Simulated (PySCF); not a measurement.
A GIAO shielding run with PySCF 2.14 (density fitting, scalar relativity only through the core potential, gas phase) on [WF(CO)5]- ([O+]#[C-]->[W-]([F])(<-[C-]#[O+])(<-[C-]#[O+])(<-[C-]#[O+])<-[C-]#[O+], [C$_{5}$FO$_{5}$W]-):

```
$ OMP_NUM_THREADS=1 python probes_run.py task.json out

{"job": {"kind": "nmr", "xc": "B3LYP", "basis": {"default": "pcSseg-1", "W": "def2-TZVP"}, "pop": false}, "charge": -1, "multiplicity": 1}
W      0.005896    -0.008094     0.389182
F     -0.014677    -0.025212     2.448294
C      0.022723     0.003306    -1.598789
O      0.031635     0.006975    -2.766792
C      2.062606     0.004603     0.280590
O      3.201835     0.011620     0.097459
C     -2.047876    -0.020107     0.249448
O     -3.185219    -0.025675     0.055009
C     -0.003425     2.050102     0.312599
O     -0.006052     3.194438     0.169283
C      0.020010    -2.066417     0.288234
O      0.028025    -3.208300     0.126472
```

Hardware: 1 thread of an Arm Neoverse N1, shared host.

(1) How large is the calculation?

(2) How long does it take, and how much memory does it need?

(3) And these other runs on the same molecule and hardware: GIAO shielding at PBE0/pcSseg-1 (def2-TZVP on W)?

Results:

(1) 94 electrons, 227 basis functions and 1196 auxiliary functions.

(2) 85 s of wall time, with 15 SCF cycles and 5 response iterations; peak memory 1.3 GiB. Times on a shared host scatter by some tens of per cent.

(3) PBE0/pcSseg-1 (def2-TZVP on W): 227 functions, 120 s.
